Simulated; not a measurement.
Values are calculated unless marked as measured or tabulated.
How relativity changes the ionisation of neutral uranium ([Rn] 5f3 6d1 7s2) to U+ ([Rn] 5f3 7s2). Spin-unpolarised spherical Kohn-Sham, PBE, point nucleus unless stated (finite: rms radius 5.8571 fm), a radial shooting solver on a logarithmic mesh with Libxc functionals. A level marked "c x" has the speed of light scaled by that factor and shares open shells by 2j + 1; other Dirac levels either fill j = l - 1/2 first or share by 2j + 1.

[
 {"level": "non-rel.", "E(U) (hartree)": "-25668.4117", "E(U+) (hartree)": "-25668.1527", "IE (eV)": "7.047", "HOMO": "7s", "<r> HOMO (bohr)": "4.692"},
 {"level": "scalar-rel.", "E(U) (hartree)": "-27979.0626", "E(U+) (hartree)": "-27978.8642", "IE (eV)": "5.398", "HOMO": "6d", "<r> HOMO (bohr)": "3.287"},
 {"level": "scalar-rel., finite nucleus", "E(U) (hartree)": "-27961.3945", "E(U+) (hartree)": "-27961.1959", "IE (eV)": "5.405", "HOMO": "6d", "<r> HOMO (bohr)": "3.285"},
 {"level": "Dirac, 2j+1 shares", "E(U) (hartree)": "-28082.8723", "E(U+) (hartree)": "-28082.6738", "IE (eV)": "5.402", "HOMO": "6d5/2", "<r> HOMO (bohr)": "3.390"},
 {"level": "Dirac, low j first", "E(U) (hartree)": "-28082.9349", "E(U+) (hartree)": "-28082.7269", "IE (eV)": "5.659", "HOMO": "6d3/2", "<r> HOMO (bohr)": "3.194"},
 {"level": "Dirac, 2j+1 shares, finite nucleus", "E(U) (hartree)": "-28064.8566", "E(U+) (hartree)": "-28064.6578", "IE (eV)": "5.410", "HOMO": "6d5/2", "<r> HOMO (bohr)": "3.388"},
 {"level": "Dirac, c x 0.85", "E(U) (hartree)": "-29518.6145", "E(U+) (hartree)": "-29518.4377", "IE (eV)": "4.812", "HOMO": "5f7/2", "<r> HOMO (bohr)": "1.751"},
 {"level": "Dirac, c x 1.25", "E(U) (hartree)": "-27058.9398", "E(U+) (hartree)": "-27058.7196", "IE (eV)": "5.993", "HOMO": "6d5/2", "<r> HOMO (bohr)": "3.217"},
 {"level": "Dirac, c x 3", "E(U) (hartree)": "-25881.2154", "E(U+) (hartree)": "-25880.9631", "IE (eV)": "6.865", "HOMO": "7s1/2", "<r> HOMO (bohr)": "4.635"}
]

NIST Atomic Spectra Database: 6.194 eV (measured). The relativistic part of the total energy of U is -2396 hartree (Dirac, 2j+1 shares, finite nucleus), 9.3 % of the non-relativistic value. Spin polarisation and multiplet splitting of open shells are left out at every level.

Beside tabulated values, note that relativity, absent from the non-relativistic runs, is large for the heavy elements, and spin-unpolarised runs miss the spin-polarisation part of the exchange energy of open shells, and scalar-relativistic runs lack spin-orbit coupling.

Timing: 18 timed runs behind this took 0.18 to 0.39 s of wall time each (median 0.29 s), on one thread (processor not recorded).
